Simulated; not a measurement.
A set of 12 reactions (ligand exchange), with CCSD(T)/CBS values in kJ/mol:

```tsv
reaction	ΔE
`CC[SiH2][SiH3]` + `NC(O)(O)F` → `OC(O)(F)N[SiH3]` + `CC[SiH3]`	-40.3
`C[SiH2][Zn][NH2]` + `OB(O)[TeH]` → `C[SiH2][Te]B(O)O` + `[NH2][ZnH]`	-51.4
`C[SiH](F)[SiH2]O` + `BO` → `BO[SiH](C)F` + `O[SiH3]`	-126.6
`CC#CBO` + `OBF` → `OBOBF` + `C#CC`	-60.0
`C[SiH](F)[SiH2]O` + `SS` → `O[SiH2]SS` + `C[SiH2]F`	-89.8
`O[SiH2]O[SiH2][SiH3]` + `O[SiH2]F` → `O[SiH2]O[SiH2]F` + `O[SiH2][SiH3]`	3.6
`[GeH3][CH2]N1C=C1` + `OPO` → `O[P](O)[GeH3]` + `CN1C=C1`	-19.0
`O=C[SiH]([SiH3])[SiH3]` + `C[NH][AlH][F]` → `C[N]([SiH3])[AlH][F]` + `O=C[SiH2][SiH3]`	-37.7
`CN(C)[SiH2]S` + H₂S → `S[SiH2]S` + `CNC`	3.3
`CC[SiH2][TeH]` + CH₃SH → `CC[SiH2]SC` + H₂Te	6.6
`B[SiH](B)[SiH2]C` + PH₃ → `C[SiH2]P` + `B[SiH2]B`	-1.7
`B[SiH](B)[SiH2]C` + `BN[SiH3]` → `BN([SiH3])[SiH2]C` + `B[SiH2]B`	-30.0
```

Gas-phase electronic energies from the program, PBE0-D4/def2-TZVP geometries. CCSD(T)/CBS adds triple-zeta CCSD(T) − MP2 to the extrapolated MP2 energy (def2 sets, frozen cores). This one scheme is used for every species. DFT in def2-TZVPP. Elements past krypton have def2 core potentials. For Ge, Te outer-core shells are correlated without core-valence functions, which leaves a few kJ/mol of doubt a bond. Scalar relativity is left out up to krypton. One conformer a species, not always the lowest.

**Question.** Give the mean, mean absolute and largest difference (level minus CCSD(T)/CBS, kJ/mol) for: PBE-D4, PBE0-D4, ωB97X-V, B2PLYP, PBE, r2SCAN, HF/def2-TZVPP, MP2/def2-TZVPP, CCSD/def2-TZVPP, CCSD(T)/def2-TZVPP, HF/def2-QZVPP, MP2/def2-QZVPP, HF/CBS(def2), CCSD/CBS(def2). (Best estimate.)

**Answer.** The program gave:
| level | mean | mean absolute | largest |
| --- | --- | --- | --- |
| PBE-D4 | 10.2 | 14.4 | 30.6 |
| PBE0-D4 | 6.5 | 9.6 | 19.7 |
| ωB97X-V | 0.5 | 2.4 | 6.3 |
| B2PLYP | -0.8 | 2.4 | 4.7 |
| PBE | 9.9 | 15.0 | 29.0 |
| r2SCAN | 2.5 | 6.3 | 13.6 |
| HF/def2-TZVPP | -10.0 | 10.5 | -26.4 |
| MP2/def2-TZVPP | -2.7 | 5.2 | -10.4 |
| CCSD/def2-TZVPP | -0.8 | 2.7 | -4.6 |
| CCSD(T)/def2-TZVPP | 0.5 | 1.6 | -4.5 |
| HF/def2-QZVPP | -10.6 | 11.1 | -28.6 |
| MP2/def2-QZVPP | -3.2 | 5.0 | -10.8 |
| HF/CBS(def2) | -10.7 | 11.2 | -28.9 |
| CCSD/CBS(def2) | -1.3 | 2.0 | -4.5 |

The largest T1 diagnostic in the set is 0.016, for `[NH2][ZnH]` (customary mark 0.02).

CCSD(T)/CBS is a level of theory with its own doubt, and the functionals carry their triple-zeta basis error, so these figures describe this set and don't rank the functionals.

Wall-clock times of runs on species here (3 to 15 atoms): PBE-D4/def2-TZVPP single point (45 runs), 0.2 to 7 s each on 2 to 4 threads, plus one NVIDIA H100 GPU for 3 of the runs; wB97X-V/def2-TZVPP single point (45 runs), 0.45 to 20 s each on 2 to 4 threads, plus one NVIDIA H100 GPU for 3 of the runs; PBE0-D4/def2-TZVP relaxation (45 runs), 0.6 s to 2.9 min each on 2 to 4 threads, plus one NVIDIA H100 GPU for 3 of the runs; PBE0-D4/def2-TZVP vibrational analysis (34 runs), 1.5 s to 11 min each on 2 to 4 threads, plus one NVIDIA H100 GPU for one of the runs. They ran on various AMD EPYC, Arm Neoverse and Intel Xeon processors (where recorded). Some hosts and some GPUs were shared with other jobs. The program was a development build.
